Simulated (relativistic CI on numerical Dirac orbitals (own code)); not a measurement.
## Inner-shell lines of Ds XCI

Calculated at this level of theory: Dirac-Coulomb-Breit CI, KLI orbitals optimised for each configuration, a model potential for QED, unscaled Slater integrals (own radial code, finite nucleus).

Configurations in the expansion (outside the closed core 1s2 2s2 3s2 3p6): 2p⁶3d², 2p⁵3d³, 2p⁵3d²4s, 2p⁵3d²4d. Levels of other configurations are missing.

The table holds the strongest lines. The upper levels have an inner-shell vacancy. Auger decay, open to those above the ionisation limit, is not computed, and radiative decays to configurations outside the model are missing too. Absolute energies can be off by a few tenths of a per cent, so close lines can change order. LS names give the leading component, which can be well under half, for lower levels too. Brackets number the levels in order of energy.

| E (eV) | Upper | Lower | A (s⁻¹) | gA (s⁻¹) |
| --- | --- | --- | --- | --- |
| 20955.1 | 2p⁵3d³ ³G°5 [71] | 2p⁶3d² ³F4 [7] | 2.66e+15 | 2.92e+16 |
| 20969.9 | 2p⁵3d³ ³F°4 [49] | 2p⁶3d² ³F3 [3] | 3.67e+15 | 3.30e+16 |
| 20984.2 | 2p⁵3d³ ¹H°5 [58] | 2p⁶3d² ¹G4 [5] | 4.78e+15 | 5.26e+16 |
| 20989.3 | 2p⁵3d³ ³D°1 [30] | 2p⁶3d² ³F2 [1] | 1.23e+16 | 3.68e+16 |
| 20993.1 | 2p⁵3d³ ³F°2 [31] | 2p⁶3d² ³F2 [1] | 1.12e+16 | 5.59e+16 |
| 20994.3 | 2p⁵3d³ ³G°3 [32] | 2p⁶3d² ³F2 [1] | 1.16e+16 | 8.10e+16 |
| 20996.9 | 2p⁵3d³ ¹P°1 [35] | 2p⁶3d² ³P0 [2] | 1.22e+16 | 3.67e+16 |
| 21002.2 | 2p⁵3d³ ³D°3 [78] | 2p⁶3d² ¹D2 [8] | 4.93e+15 | 3.45e+16 |
| 21004.9 | 2p⁵3d³ ³D°2 [57] | 2p⁶3d² ³F3 [3] | 7.43e+15 | 3.71e+16 |
| 21005.0 | 2p⁵3d³ ¹G°4 [63] | 2p⁶3d² ¹G4 [5] | 1.37e+16 | 1.23e+17 |
| 21006.4 | 2p⁵3d³ ³F°4 [76] | 2p⁶3d² ³F4 [7] | 1.20e+16 | 1.08e+17 |
| 21012.5 | 2p⁵3d³ ¹F°3 [66] | 2p⁶3d² ¹G4 [5] | 1.26e+16 | 8.80e+16 |
| 21012.7 | 2p⁵3d³ ³P°1 [67] | 2p⁶3d² ³P1 [6] | 9.77e+15 | 2.93e+16 |
| 21013.8 | 2p⁵3d³ ³D°2 [65] | 2p⁶3d² ³P2 [4] | 7.52e+15 | 3.76e+16 |
| 21015.9 | 2p⁵3d³ ³F°3 [60] | 2p⁶3d² ³F3 [3] | 8.07e+15 | 5.65e+16 |
| 21019.2 | 2p⁵3d³ ¹P°1 [80] | 2p⁶3d² ¹D2 [8] | 8.98e+15 | 2.70e+16 |
| 21026.7 | 2p⁵3d³ ³D°3 [79] | 2p⁶3d² ³F4 [7] | 1.31e+16 | 9.20e+16 |
| 27044.8 | 2p⁵3d²4d ³G°3 [175] | 2p⁶3d² ³F2 [1] | 4.05e+15 | 2.84e+16 |
| 27070.1 | 2p⁵3d²4d ¹H°5 [295] | 2p⁶3d² ¹G4 [5] | 2.47e+15 | 2.72e+16 |
| 30246.6 | 2p⁵3d³ ³F°2 [392] | 2p⁶3d² ³F2 [1] | 6.88e+15 | 3.44e+16 |
| 30261.1 | 2p⁵3d³ ¹G°4 [401] | 2p⁶3d² ¹G4 [5] | 1.06e+16 | 9.56e+16 |
| 30265.5 | 2p⁵3d³ ³F°3 [402] | 2p⁶3d² ³P2 [4] | 6.90e+15 | 4.83e+16 |
| 30265.9 | 2p⁵3d³ ³H°4 [412] | 2p⁶3d² ³F4 [7] | 5.29e+15 | 4.76e+16 |
| 30269.5 | 2p⁵3d³ ³S°1 [403] | 2p⁶3d² ³P2 [4] | 1.02e+16 | 3.07e+16 |
| 30270.3 | 2p⁵3d³ ³D°1 [393] | 2p⁶3d² ³F2 [1] | 1.15e+16 | 3.44e+16 |
| 30274.2 | 2p⁵3d³ ³D°2 [400] | 2p⁶3d² ³F3 [3] | 1.01e+16 | 5.03e+16 |
| 30283.2 | 2p⁵3d³ ¹G°4 [401] | 2p⁶3d² ³F3 [3] | 3.09e+15 | 2.78e+16 |
| 30283.2 | 2p⁵3d³ ³F°3 [402] | 2p⁶3d² ³F3 [3] | 3.77e+15 | 2.64e+16 |
| 30284.0 | 2p⁵3d³ ³G°5 [415] | 2p⁶3d² ³F4 [7] | 8.95e+15 | 9.85e+16 |
| 30285.7 | 2p⁵3d³ ³D°3 [417] | 2p⁶3d² ³F4 [7] | 6.14e+15 | 4.30e+16 |
| 30286.6 | 2p⁵3d³ ³F°2 [420] | 2p⁶3d² ¹D2 [8] | 7.05e+15 | 3.52e+16 |
| 30287.3 | 2p⁵3d³ ³G°4 [418] | 2p⁶3d² ³F4 [7] | 3.83e+15 | 3.45e+16 |
| 30287.8 | 2p⁵3d³ ³D°3 [421] | 2p⁶3d² ¹D2 [8] | 6.92e+15 | 4.84e+16 |
| 30288.9 | 2p⁵3d³ ³P°2 [405] | 2p⁶3d² ³P1 [6] | 5.44e+15 | 2.72e+16 |
| 30295.2 | 2p⁵3d³ ³F°3 [404] | 2p⁶3d² ¹G4 [5] | 6.65e+15 | 4.66e+16 |

Timing: the run behind this took 2.2 s on one thread (processor not recorded).
